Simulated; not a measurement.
Na(C5H4Me) (C₆H₇Na), relaxed as a singlet with RKS PBE-D4/def2-SVP, starting from the GFN2-xTB geometry. Force threshold 0.02 eV/Å.

Start:

Cartesian coordinates in Å:
```
Na 0.6297 1.7605 -1.0396
C -0.4905 -0.1677 0.0128
C -1.9655 -0.3951 -0.1292
C 0.5020 -0.6561 -0.8401
C 1.7493 -0.2182 -0.3689
C 1.5172 0.5507 0.7985
C 0.1324 0.5722 1.0211
H -2.5337 0.4465 0.2717
H -2.2771 -1.2894 0.4164
H -2.2416 -0.5376 -1.1759
H 0.3483 -1.3398 -1.6663
H 2.7125 -0.5925 -0.6879
H 2.2763 0.8595 1.5049
H -0.3593 1.0070 1.8826
```

**Question.** Estimate the energy that the relaxation releases and the steps that it takes.

**Answer.** 0.25 eV, in 8 steps; 17 s on 4 threads of Arm Neoverse N1 on a shared host. No frequencies were taken in this run, so the end may be a saddle point.

**Question.** Does the start keep its bonding and symmetry?

**Answer.** By distances, no bond broke or formed. The bond that changes most is Na1–C5, from 2.37 to 2.53 Å (atoms count from 1). Point group Cs at the start, Cs at the end, both within 0.05 Å.

**Question.** Predict the relaxed structure.

**Answer.** 
```csv
atom,x (Å),y (Å),z (Å)
Na1,0.697,1.866,-1.096
C2,-0.517,-0.135,-0.013
C3,-1.994,-0.411,-0.125
C4,0.509,-0.669,-0.856
C5,1.782,-0.289,-0.322
C6,1.548,0.488,0.853
C7,0.132,0.585,1.040
H8,-2.608,0.418,0.287
H9,-2.287,-1.327,0.436
H10,-2.311,-0.572,-1.177
H11,0.343,-1.323,-1.726
H12,2.764,-0.590,-0.714
H13,2.318,0.892,1.526
H14,-0.376,1.068,1.888
```
Bond lengths: 6 × C–C 1.43 to 1.51 Å; 5 × C–Na 2.53 to 2.58 Å; 7 × C–H 1.10 to 1.11 Å.
